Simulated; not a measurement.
All-electron atom: Sg11+ in [Hg] 5f(5/2: 6, 7/2: 7) 6p(1/2: 1, 3/2: 1) (not the ground configuration).

Calculated with a radial shooting solver on a logarithmic mesh with Libxc functionals: Dirac Kohn-Sham, PBE, spin-unpolarised, spherical densities, finite nucleus; Fermi nuclear charge, rms radius 5.97 fm (estimated from 0.836 A^(1/3) + 0.57 fm).

Energy parts (Ry):
part                        energy
total                  -81422.0525
kinetic                109839.3810
electron-nucleus      -218362.7445
Hartree                 28346.0356
exchange-correlation    -1244.7247

Orbitals (lengths in bohr, moments of r in powers of bohr; <r^-3> diverges for s and p1/2; r(max) is where P^2 peaks):
orbital  occ.  eigenvalue (Ry)    r(max)  <r^-3>  small-component weight
1s1/2       2        -12149.01  0.006081       -                1.79e-01
2s1/2       2        -2414.374   0.03845       -                4.35e-02
2p1/2       2        -2345.989   0.02596       -                4.40e-02
2p3/2       4        -1760.116   0.03692   59900                3.45e-02
3s1/2       2        -645.6518    0.1098       -                1.52e-02
3p1/2       2        -612.9231    0.1004       -                1.53e-02
3p3/2       4        -473.0642    0.1218   15850                1.25e-02
3d3/2       4        -421.7552   0.09254    2860                1.24e-02
3d5/2       6        -396.2557   0.09792    1995                1.17e-02
4s1/2       2        -187.3568    0.2431       -                5.83e-03
4p1/2       2        -171.6923    0.2377       -                5.74e-03
4p3/2       4        -132.7372    0.2773    4520                4.67e-03
4d3/2       4        -108.2108    0.2635   789.1                4.44e-03
4d5/2       6        -101.5680    0.2741   532.4                4.21e-03
4f5/2       6        -69.27833    0.2262   141.9                3.86e-03
4f7/2       8        -67.37158    0.2306   129.8                3.76e-03
5s1/2       2        -55.01619    0.4887       -                2.12e-03
5p1/2       2        -48.26172    0.4955       -                2.02e-03
5p3/2       4        -37.60215    0.5720    1230                1.59e-03
5d3/2       4        -27.71303    0.5972   190.2                1.37e-03
5d5/2       6        -26.14739    0.6198   125.9                1.28e-03
5f5/2       6        -14.71491    0.6881   23.41                8.78e-04
5f7/2       7        -14.41111    0.7011   21.12                8.47e-04
6s1/2       2        -18.61761    0.9801       -                6.31e-04
6p1/2       1        -16.22903     1.032       -                5.61e-04
6p3/2       1        -13.82286     1.194   279.4                4.40e-04

The highest occupied level is 6p3/2 at -188.07 eV. The electron density at the nucleus is 2.053e+07 e/bohr^3.

Time and hardware: the calculation behind this took 0.4 s on one thread (processor not recorded).
